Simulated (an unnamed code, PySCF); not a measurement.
Process, species as SMILES: C[SiH](C)O[SiH3] -> C[SiH]O[SiH3] + [CH3] (CH3) (the C-Si bond at the site shown breaks; other sites are not compared here)
Each molecule is optimised on its own at B3LYP-D3(BJ)/def2-TZVP (unnamed code), one conformer each, not searched for the lowest. Frequencies are from the unnamed code or PySCF.

Wanted: bond dissociation energy (0 K, with B3LYP-D3(BJ) harmonic zero-point energies), in kcal/mol. Correlated levels leave the core frozen unless marked. Open shells are spin-unrestricted. Spin-orbit coupling is left out. Non-relativistic. Basis-set limits of correlation are two-point, X^-3; Hartree-Fock from the larger set.

| level | program | bond dissociation energy (kcal/mol) |
|---|---|---|
| HF/aug-cc-pV(Q+d)Z | unnamed code | 64.5 |
| PBE0-D3(BJ)/def2-TZVPD | unnamed code + dftd3 | 88.5 |
| BHLYP-D3(BJ)/def2-TZVPD | unnamed code + dftd3 | 87.1 |
| BHLYP/def2-TZVPD | unnamed code | 84.5 |

Question: Estimate the value at CCSD(T)/CBS(cc-pV(T+d)Z,cc-pV(Q+d)Z) as computed with the unnamed code.

Answer: 92.5 kcal/mol, so BHLYP/def2-TZVPD differs from it by -8.0 kcal/mol.
